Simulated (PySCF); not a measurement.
Where does 2-methoxypyridine take a proton?

Molecule: `COc1ccccn1` (C6H7NO). Non-hydrogen atoms are numbered in `[CH3:1][O:2][c:3]1[cH:4][cH:5][cH:6][cH:7][n:8]1`. These are map numbers, not IUPAC locants.

Computed at ωB97X-D3(BJ)/def2-TZVP // PBE0-D3(BJ)/def2-SVP with PySCF (density fitting, grid level 2). ωB97X-D3(BJ) is ωB97X-V with D3(BJ) in place of VV10. Thermal corrections: GFN2-xTB frequencies, unscaled, ideal gas at 298.15 K and 1 bar, quasi-RRHO entropy. These were taken at the GFN2-xTB minima.

```
                       site           product  PA / kJ/mol  GB / kJ/mol  gas share  above best in acetone / kJ/mol
N8 (pyridine-type nitrogen)    COc1cccc[nH+]1          940          908   > 99.9 %                             0.0
       C4 (aromatic carbon)  COC1=[N+]=CC=CC1          825          796    < 0.1 %                           120.0
          O2 (ether oxygen)    C[OH+]c1ccccn1          787          757    < 0.1 %                           137.9
```

PA is −ΔH and GB is −ΔG of B + H⁺ → BH⁺ in the gas phase. Shares are Boltzmann weights among the listed products; an error of 10 kJ/mol changes a ratio about 56-fold. Sites whose products fell apart, merged with another or lost in a GFN2-xTB screen aren't listed. Values in solvent are IEF-PCM free energies relative to the most favourable product.

Among these, N8 (pyridine-type nitrogen) wins by 112 kJ/mol in gas-phase free energy over C4.

In acetone the product from N8 is solvated 207 kJ/mol more strongly than the parent (electrostatics only).

Measured values (NIST Chemistry WebBook, evaluated or the median of agreeing entries): proton affinity (−ΔH) 935 kJ/mol (computed 940, difference 6); gas-phase basicity (−ΔG) 903 kJ/mol (computed 908, difference 5). These are compared with the most favourable site that keeps the skeleton.

Hardware: 1 thread of Intel Xeon 6975P-C, shared with other jobs. Command: `OMP_NUM_THREADS=1 python redox_run.py task.json out`. Structures, frequencies and single points: 6.1 min.

Differences come from unrounded values, so a last digit can differ from that of the printed terms.
